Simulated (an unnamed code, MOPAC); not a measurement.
(HSiO1.5)10 cage, 5-membered prism, neutral singlet in the gas phase. 

Cartesian coordinates (Å):
```xyz
35

Si     2.7459     0.0000     1.6057
Si     0.8485     2.6115     1.6057
Si    -2.2215     1.6140     1.6057
Si    -2.2215    -1.6140     1.6057
Si     0.8485    -2.6115     1.6057
Si     2.7459     0.0000    -1.6057
Si     0.8485     2.6115    -1.6057
Si    -2.2215     1.6140    -1.6057
Si    -2.2215    -1.6140    -1.6057
Si     0.8485    -2.6115    -1.6057
O      1.8594     1.3509     1.9647
O      1.8594    -1.3509     1.9647
O      3.1658     0.0000     0.0000
O     -0.7102     2.1857     1.9649
O      0.9781     3.0106     0.0000
O     -2.2985     0.0000     1.9648
O     -2.5609     1.8608     0.0000
O     -0.7102    -2.1857     1.9649
O     -2.5609    -1.8607     0.0000
O      0.9781    -3.0106     0.0000
O      1.8594     1.3509    -1.9647
O      1.8594    -1.3509    -1.9647
O     -0.7102     2.1857    -1.9649
O     -2.2985     0.0000    -1.9647
O     -0.7102    -2.1857    -1.9649
H      3.9803     0.0000     2.4247
H      1.2300     3.7854     2.4247
H     -3.2201     2.3396     2.4247
H     -3.2201    -2.3396     2.4247
H      1.2299    -3.7854     2.4247
H      3.9802     0.0000    -2.4247
H      1.2299     3.7854    -2.4247
H     -3.2201     2.3396    -2.4247
H     -3.2201    -2.3396    -2.4247
H      1.2299    -3.7854    -2.4247
```
Charge 0, spin multiplicity 1.

All levels are single points at this geometry (PBE-D3(BJ)/def2-SVP); Pople sets use spherical d functions. Orbital energies aren't observables, and empty levels follow the basis.

```tsv
level	HOMO (eV)	LUMO (eV)	gap (eV)	dipole (D)	vertical IE, Delta-SCF (eV)
PBE-D3(BJ)/def2-SVP in the unnamed code	-7.32	-0.24	7.08	0.00	9.19
PBE0-D3(BJ)/def2-SVP in the unnamed code	-9.03	0.60	9.64	0.00	10.33
AM1 in MOPAC	-10.76	0.96	11.72	0.00	–
PM3 in MOPAC	-7.33	2.45	9.77	0.00	–
PM6 in MOPAC	-11.36	0.06	11.41	0.00	–
PM7 in MOPAC	-10.72	0.36	11.08	0.00	–
```

The unnamed code is a quantum-chemistry and plane-wave program.
